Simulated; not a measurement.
Cost and result for the atomization energy of CH4FGaOSi (9 atoms, 7 bonds).

```xyz
9

O     0.598    1.113   -0.943
C     0.688    0.513    0.283
Si    0.339   -1.137    0.663
Ga   -2.105    0.789   -0.611
F    -1.902   -0.810   -1.439
H     0.783    2.053   -0.859
H     0.907    1.174    1.120
H     0.126   -2.228   -0.297
H     0.567   -1.468    2.083
```

The species carries charge 0 and has multiplicity 1. Correlated methods include outer-core shells of Ga, which these sets cover unevenly. Scalar relativity is left out up to krypton. The bonds changed during the relaxation, so this is another structure than the one it started from. All single points use the PBE0-D4/def2-TZVP geometry. It is one conformer, not always the lowest. Program: an electronic-structure code. All runs use 4 threads of an Arm Neoverse V1 on a shared host. Times are those of one run each, without the atoms' runs, and a repeat can differ threefold. Electronic energies, without spin–orbit coupling; frozen cores. CCSD(T)/CBS adds CCSD(T) − MP2 in def2-TZVPP to the MP2 limit, and its time is that of the two runs behind it. T1 = 0.016; the RHF reference is unstable towards UHF. With those shells the extrapolation isn't a true limit. B3LYP takes the VWN-RPA correlation (the form of Gaussian; ORCA's B3LYP/G).

CCSD(T)/CBS is a level of theory with its own doubt, some kJ/mol a heavy atom from the limit and from the frozen cores, so smaller differences don't rank the functionals.

```
                             level  functions  wall time  atomization (kcal/mol)  difference from CCSD(T)/CBS  per bond
   PBE-D4/def2-TZVPP (with forces)        239      2.9 s                   720.9                         15.8       2.3
                PBE0-D4/def2-TZVPP        239      3.8 s                   697.1                         -8.0      -1.1
 B3LYP-D4/def2-TZVPP (with forces)        239      5.5 s                   702.0                         -3.1      -0.4
r2SCAN-D4/def2-TZVPP (with forces)        239        6 s                   705.1                          0.0       0.0
                 B2PLYP/def2-TZVPP        239      7.5 s                   692.5                        -12.6      -1.8
                ωB97X-V/def2-TZVPP        239      9.5 s                   701.7                         -3.4      -0.5
  ωB97M-V/def2-TZVPP (with forces)        239       14 s                   702.6                         -2.5      -0.4
                    MP2/def2-QZVPP        450       29 s                   712.0                          6.9       1.0
                CCSD(T)/def2-TZVPP        239    3.5 min                   682.3                        -22.8      -3.3
                 CCSD(T)/CBS(def2)          –      4 min                   705.1                          0.0       0.0
```

From PBE to PBE0 (25 % exact exchange), in def2-TZVPP and without D4, the atomization energy moves by −22.8 kcal/mol: exact exchange takes away binding that semilocal exchange gives to molecules. The D4 term adds +9.8 kcal/mol with B3LYP and +5.1 kcal/mol with PBE0; it sums over pairs of atoms, weighted by their polarisabilities, and B3LYP, whose exchange is more repulsive, gets the larger term. In def2-TZVPP, CCSD(T) changes the Hartree–Fock value by +207.0 kcal/mol (the triples alone add +15.1 kcal/mol) and MP2 changes it by +223.1 kcal/mol; breaking electron pairs costs correlation energy, which Hartree–Fock lacks.
